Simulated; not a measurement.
## Two structures, one formula

Two isomers of C2H4BS (charge +1), singlet, relaxed at PBE0-D4/def2-TZVP (vibrations not checked).

A:

```csv
atom,x (Å),y (Å),z (Å)
C1,1.0858,0.3344,-2.3718
B2,0.2274,0.2441,-1.2953
S3,-1.0366,0.1578,-0.0501
C4,-0.3092,-0.0811,1.3768
H5,2.1689,0.2568,-2.3022
H6,0.7022,0.4940,-3.3803
H7,0.7618,-0.1691,1.5163
H8,-0.9739,-0.1529,2.2323
```

B:

| atom | x (Å) | y (Å) | z (Å) |
| --- | --- | --- | --- |
| C1 | -0.1229 | 0.1344 | -0.3894 |
| B2 | -1.0616 | -0.9797 | -0.2833 |
| C3 | 1.1732 | -0.0792 | -0.0696 |
| S4 | -2.1066 | -2.3174 | -0.2218 |
| H5 | -0.4570 | 1.1130 | -0.7271 |
| H6 | -2.4639 | -2.0129 | 1.0526 |
| H7 | 1.9081 | 0.7170 | -0.1442 |
| H8 | 1.5360 | -1.0446 | 0.2693 |

Basis: def2-TZVPP; cores frozen in the correlated methods. B3LYP uses VWN-RPA correlation.

Q: Which structure is lower at CCSD(T), and by how much? (Judge from chemistry; the value comes from the calculation.)

A: Computed: B, by 2.000 eV (electronic energy, against the other). By their contacts, A is C₂H₄BS ([CH2][B][S][CH2]), total charge +1 and B is C₂H₄BS ([CH2][CH][B][SH]), total charge +1.

All methods give the same order:

```
   method  E(B) − E(A) (eV)
   PBE-D4            -1.731
r2SCAN-D4            -1.834
  PBE0-D4            -1.975
 B3LYP-D4            -1.918
  wB97M-V            -2.134
       HF            -2.468
      MP2            -2.142
     CCSD            -2.113
  CCSD(T)            -2.000
```

No T1 diagnostic of these runs exceeds 0.026. The T1 diagnostic is large here, which may signal multireference character or strong orbital relaxation, so CCSD(T) is less sure. The restricted Hartree–Fock reference is unstable towards an unrestricted one at one or more of these structures.

Labels in which every atom is bracketed show which atoms are joined, not bond orders.

Wall-clock times with 8 atoms in the input: PBE-D4/def2-TZVPP (2 runs), 1.9 to 2.1 s each; B3LYP-D4/def2-TZVPP (2 runs), 2.4 to 2.5 s each; PBE0-D4/def2-TZVPP (2 runs), 2.5 to 2.7 s each; r2SCAN-D4/def2-TZVPP (2 runs), 4 to 4.2 s each; wB97M-V/def2-TZVPP (2 runs), 7.5 to 8 s each; CCSD(T)/def2-TZVPP (2 runs), 40 to 47 s each. They ran on 2 threads of Arm Neoverse V1 or Arm Neoverse V2. Launch command: `dft run in.yaml --threads 2 --pin off --events-out ev --progress --plain --max-ram 4352MiB`. This isn't a like-for-like benchmark. The hosts were shared, and the program was a development build.
